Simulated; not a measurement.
An input meant for the cluster Se3⁺ (charge 1, doublet; scaled by 0.92).

```yaml
crystal:
  periodic: [false, false, false]
  atoms:
    - {symbol: Se, position_ang: [-0.566603, 1.137290, 0.001424]}
    - {symbol: Se, position_ang: [1.185880, -0.029291, -0.025489]}
    - {symbol: Se, position_ang: [-0.619286, -1.107999, 0.024065]}
basis:
  gaussian: {orbitals: "6-31G*", final_grid: {core_spheres: 20, valence_spheres: 16, degree: 47}}
total_charge: 1
magnetization: {spin_polarized: true, initial_magnetization: 1}
hamiltonian: {xc: {name: wB97X}}
accuracy: high
smearing: {width: 0.1}
output: {forces: true}
```

```sh
$ dft run in.yaml --threads 4 --pin off --events-out ev --progress --plain --max-ram 3916MiB
```

**Question.** Predict how the program answers.

**Answer.** The input was rejected before any iteration. The input holds a key that doesn't belong there.
```
Error: YAML parse error: error: line 13 column 1: unknown field `smearing`, expected one of crystal, accuracy, basis, kpoints, hamiltonian, magnetization, projection, total_charge, correlation, batch, efield, external_charges, scf, relax, neb, saddle, md, ramp, phonons, dielectric, real_time, elastic, magnetic_configurations, gw, evaluate, workflow, output, checkpoint, execution
11 | hamiltonian: {xc: {name: wB97X}}
12 | accuracy: high
13 | smearing: {width: 0.1}
14 | output: {forces: true}
```

Timing: the run behind this (3 atoms in its input) lasted 0.05 s of wall time on 4 threads of Arm Neoverse V1. The host was shared with other jobs. The program was a development build.
